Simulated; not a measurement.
All-electron atom: Cr in [Ne] 3s2 3p5 3d5 4s2 (not the ground configuration).

Method: Dirac Kohn-Sham, AM05, spin-unpolarised, spherical densities, finite nucleus; open shells fill j = l - 1/2 first; Fermi nuclear charge, rms radius 3.6452 fm; computed with a radial shooting solver on a logarithmic mesh with Libxc functionals.

Energy parts (hartree):
part                       energy
total                 -1047.07651
kinetic                1058.99664
electron-nucleus      -2498.66745
Hartree                 438.98064
exchange-correlation    -46.38634

Orbitals (lengths in bohr, moments of r in powers of bohr; r(max) is where P^2 peaks):
orbital  occ.  eigenvalue (hartree)   r(max)     <r^2>  small-component weight
1s1/2       2             -215.9158  0.04167  0.005446                7.40e-03
2s1/2       2             -24.69718   0.2438    0.1017                1.33e-03
2p1/2       2             -21.03686   0.1960   0.08204                1.31e-03
2p3/2       4             -20.71933   0.1984   0.08373                1.29e-03
3s1/2       2              -2.89281   0.7750    0.9268                2.84e-04
3p1/2       2              -1.87034   0.7893     1.059                2.49e-04
3p3/2       3              -1.83184   0.7962     1.078                2.46e-04
3d3/2       4              -0.25215   0.8114     2.186                1.47e-04
3d5/2       1              -0.24870   0.8139     2.208                1.46e-04
4s1/2       2              -0.18110    2.596     11.68                2.76e-05

The highest occupied level is 4s1/2 at -4.928 eV. Summed over all electrons, <r^2> = 42.24 bohr^2, which gives a Langevin (diamagnetic) susceptibility term of -33.5 x 10^-6 cm^3/mol. The density falls to 0.001 e/bohr^3 at r = 4.60 bohr.

Timing: the run behind this needed 0.11 s of wall time on one thread (processor not recorded).
